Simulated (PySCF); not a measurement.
This PySCF input asks for the NMR shieldings of SMILES C=CC[Si@H]([SiH3])[SiH2]C#CC, C₆H₁₄Si₃; the geometry comes from GFN2-xTB.

```python
import basis_set_exchange as bse
import numpy as np
from pyscf import gto, dft
from pyscf.prop import nmr

atoms = """
C    -2.017418   -2.084428   -0.624044
C    -2.540026   -0.892684   -0.388216
C    -1.854407    0.393947   -0.651363
Si   -1.057931    1.080681    0.965295
Si   -0.174602    3.171490    0.479308
Si    0.404592   -0.540368    1.779148
C     1.702586   -0.829295    0.498544
C     2.523903   -0.996964   -0.367778
C     3.515764   -1.198232   -1.401495
H    -2.540202   -2.995738   -0.389048
H    -1.041643   -2.192162   -1.069868
H    -3.518286   -0.812543    0.069201
H    -2.562931    1.122824   -1.046575
H    -1.067168    0.254343   -1.393491
H    -2.195315    1.222287    1.907758
H     0.404554    3.780410    1.679500
H     0.904656    3.084556   -0.509278
H    -1.133036    4.146240   -0.053654
H     1.106354   -0.082114    2.990288
H    -0.178120   -1.854791    2.083420
H     3.832608   -0.236338   -1.805454
H     4.384289   -1.714585   -0.992305
H     3.097027   -1.799552   -2.208677
"""
names = dict.fromkeys(["C", "Si", "H"], "pcSseg-1")
basis = {el: gto.basis.parse(bse.get_basis(n, elements=[el], fmt="nwchem")) for el, n in names.items()}
mol = gto.M(atom=atoms, basis=basis, charge=0, verbose=0)
mf = dft.RKS(mol, xc="PBE0")
mf.grids.level = 2
mf.grids.alignment = dft.numint.BLKSIZE   # the property module wants whole blocks of grid points
mf.conv_tol = 1e-9
mf.kernel()

calc = nmr.RKS(mf)   # GIAO
C = mf.mo_coeff
Co = C[:, mf.mo_occ > 0]
resp = mf.gen_response(singlet=True, hermi=2)
def vind(x):   # induced exchange potential for any number of trial vectors
    d = np.einsum("pi,xij,qj->xpq", C, 2 * x.reshape(-1, C.shape[1], Co.shape[1]), Co, optimize=True)
    return np.einsum("xpq,pi,qj->xij", resp(d - d.transpose(0, 2, 1)), C, Co, optimize=True).ravel()
mo1, _ = nmr.rhf.solve_mo1(calc, with_cphf=vind)
sigma = calc.kernel(mo1)
for i, s in enumerate(sigma):   # ppm
    w = np.linalg.eigvalsh((s + s.T) / 2)
    print("%2d %-2s iso %8.1f  s11 %8.1f  s22 %8.1f  s33 %8.1f" % (i, mol.atom_pure_symbol(i), w.mean(), *w))
```

Task: What are the results?

Result: 
```
 0 C  iso     66.3  s11    -44.8  s22     85.5  s33    158.2
 1 C  iso     41.9  s11    -79.9  s22     46.1  s33    159.5
 2 C  iso    166.1  s11    150.9  s22    156.0  s33    191.3
 3 Si iso    427.3  s11    380.7  s22    427.9  s33    473.4
 4 Si iso    465.7  s11    446.9  s22    465.7  s33    484.6
 5 Si iso    450.0  s11    431.5  s22    446.5  s33    472.1
 6 C  iso    108.0  s11     26.1  s22     27.4  s33    270.4
 7 C  iso     70.3  s11    -26.6  s22    -24.2  s33    261.6
 8 C  iso    180.6  s11    171.9  s22    172.3  s33    197.6
 9 H  iso     26.4  s11     23.6  s22     25.7  s33     30.0
10 H  iso     26.3  s11     22.5  s22     26.1  s33     30.2
11 H  iso     25.5  s11     22.8  s22     25.5  s33     28.3
12 H  iso     29.9  s11     25.0  s22     28.9  s33     35.8
13 H  iso     29.7  s11     27.1  s22     28.4  s33     33.6
14 H  iso     27.9  s11     24.8  s22     25.8  s33     33.2
15 H  iso     28.2  s11     24.6  s22     25.8  s33     34.3
16 H  iso     28.2  s11     24.4  s22     27.1  s33     33.0
17 H  iso     28.2  s11     24.5  s22     25.9  s33     34.1
18 H  iso     27.5  s11     23.8  s22     25.6  s33     33.0
19 H  iso     27.2  s11     24.4  s22     25.2  s33     32.0
20 H  iso     29.6  s11     24.3  s22     28.4  s33     36.0
21 H  iso     29.6  s11     24.4  s22     27.5  s33     36.8
22 H  iso     29.6  s11     24.5  s22     28.2  s33     36.1
```

These numbers come from an equivalent density-fitted implementation of the same equations, which agrees with the script to about 0.01 ppm for H and up to a few tenths of a ppm for heavy atoms, so last digits may differ.

Task: Turn these shieldings into chemical shifts. Referencing at the same level of theory: $^{13}$C (σ = 186.93 ppm) and $^{29}$Si (σ = 349.16 ppm) and $^{1}$H (σ = 31.72 ppm) vs TMS.

Result: Averaging equivalent atoms: C 1: 145.0; C 0: 120.6; C 7: 116.6; C 6: 79.0; C 2: 20.8; C 8: 6.3; Si 3: -78.2; Si 5: -100.9; Si 4: -116.6; H 11: 6.17; H 10: 5.45; H 9: 5.28; H 19: 4.52; H 18: 4.23; H 14: 3.82; H 15/16/17: 3.52; H 20/21/22: 2.12; H 13: 2.00; H 12: 1.83 ppm. 

Size and cost of the density-fitted run: 244 basis functions, 2.3 min wall time on 1 thread of an Arm Neoverse N1, shared host; peak memory 1.1 GiB.
